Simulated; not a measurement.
Relaxed structures of C$_{2}$H$_{4}$OSi, singlet (PBE0-D4/def2-TZVP; forces vanish, vibrations not checked; lower isomers may exist, and structures with a doubtful reference or unclear bonds are left out; Å). Computed with an electronic-structure code (basis: def2-TZVPP); correlated methods freeze the cores.

Task: Rank them by CCSD(T) energy, lowest first, and give each one's height above the lowest. Links in brackets join atoms within 1.22 times the sum of their covalent radii (1.1 for two metals). (An estimate is asked for; the value comes from the calculation.)
A.
C₂H₄OSi (O=CC=[SiH2])
```
8
angstrom
C 0.4831 0.0084 -0.2474
Si -0.7919 1.1471 -0.3802
C 0.3742 -1.1630 0.6003
O 1.2379 -2.0004 0.7351
H -0.7125 2.3482 -1.2344
H -2.0574 0.9846 0.3642
H 1.4152 0.1242 -0.7927
H -0.5876 -1.2645 1.1502
```
B.
C₂H₄OSi (C=C[SiH]=O)
```
8
angstrom
C -0.6309 1.0309 -0.3822
Si 0.3685 -1.2768 0.6802
C 0.4315 0.2252 -0.3685
O 1.4504 -2.3268 0.8497
H -0.6686 1.9384 -0.9780
H -1.5168 0.8117 0.2098
H 1.3078 0.4588 -0.9657
H -0.9507 -1.3188 1.3691
```
C.
C₂H₄OSi (C=[SiH]C=O)
```
8
angstrom
C -0.8011 1.2630 -0.4543
Si 0.5072 0.1745 -0.3723
C 0.3656 -1.3595 0.7378
O 1.2460 -2.1751 0.8492
H -0.7970 2.1594 -1.0636
H -1.7100 1.0961 0.1141
H 1.7791 0.3226 -1.1097
H -0.5898 -1.4810 1.2989
```

Result: Computed: B (0.000 eV), A (1.416 eV), C (1.745 eV). Heights count from the lowest.

No T1 diagnostic of these runs exceeds 0.019. The restricted Hartree–Fock reference is unstable towards an unrestricted one at one or more of these structures.

For scale, one of the runs: CCSD(T)/def2-TZVPP, 191 basis functions, launched by `dft run in.yaml --threads 2 --pin off --events-out ev --progress --plain --max-ram 4352MiB`. Time: 43 s of wall clock on 2 CPU threads of an Arm Neoverse V2; the host was shared. Peak host memory: 2.1 GiB.
